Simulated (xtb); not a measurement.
C₆H₁₇N₂Si, doublet, geometry from GFN2-xTB, not relaxed again with GFN0-xTB. The Hessian is thus taken away from a GFN0-xTB minimum (gradient norm 0.031 Ha/bohr): its imaginary modes don't show a true saddle point, and the low frequencies and zero-point energy are only approximate.

Here is a job for xtb.
```
$ xtb mol.xyz --gfn 0 --uhf 1 --hess --json

# file mol.xyz
26

C      0.25366984     1.53643358     1.62336986
Si     0.10184553     0.57715978     0.05179822
C      0.26386120     1.72617897    -1.45996569
N     -1.41665354    -0.27679414    -0.11924646
C     -2.59400151     0.37539461    -0.62058099
C     -1.73362300    -1.36142921     0.77178281
N      1.25984090    -0.71239725     0.10144041
C      2.55517453    -0.51112143     0.69150995
C      1.27171034    -1.74932415    -0.89911921
H      0.00927422     2.58337380     1.67580067
H      0.29825445     1.05028802     2.58349626
H     -0.35857494     2.61015670    -1.37187057
H     -0.00167767     1.22099954    -2.38376509
H      1.29036193     2.06528291    -1.55661148
H     -3.22054656    -0.34765693    -1.15245346
H     -2.31392423     1.16790131    -1.30631951
H     -3.19623104     0.80910193     0.18839840
H     -0.81325810    -1.79744963     1.14639509
H     -2.30320628    -2.12830908     0.23725211
H     -2.33871686    -1.02340860     1.62202806
H      2.48515752     0.25852465     1.45509535
H      3.30062962    -0.19612082    -0.05086734
H      2.90697925    -1.44157892     1.14832838
H      1.57720845    -2.69924582    -0.44744605
H      1.97345564    -1.52206732    -1.71246483
H      0.27591702    -1.86248333    -1.31750929
```

Problem. What total energy does GFN0-xTB run with xtb 6.7.1 give?

Solution. -29.815351 Ha

Problem. Predict the partial charges in atom order from GFN0-xTB.

Solution. C1 -0.63, Si2 0.86, C3 -0.65, N4 -0.73, C5 0.06, C6 0.07, N7 -0.73, C8 0.06, C9 0.07, H10 0.20, H11 0.21, H12 0.17, H13 0.18, H14 0.17, H15 0.05, H16 0.05, H17 0.05, H18 0.09, H19 0.05, H20 0.05, H21 0.07, H22 0.05, H23 0.06, H24 0.05, H25 0.04, H26 0.08

Problem. What zero-point energy does GFN0-xTB give?

Solution. 137.7 kcal/mol

Problem. What harmonic frequencies (imaginary ones negative) does GFN0-xTB give?

Solution. -193, -145, -29, -20, 66, 84, 126, 136, 139, 150, 155, 171, 178, 201, 218, 245, 249, 310, 330, 401, 518, 568, 576, 623, 654, 655, 690, 996, 997, 1017, 1020, 1058, 1065, 1091, 1095, 1241, 1253, 1256, 1293, 1299, 1331, 1394, 1399, 1400, 1407, 1415, 1419, 1434, 1439, 1440, 1441, 1470, 1472, 1475, 1478, 3019, 3024, 3025, 3035, 3064, 3070, 3073, 3075, 3094, 3128, 3135, 3143, 3162, 3170, 3180, 3188, 3194 cm⁻¹
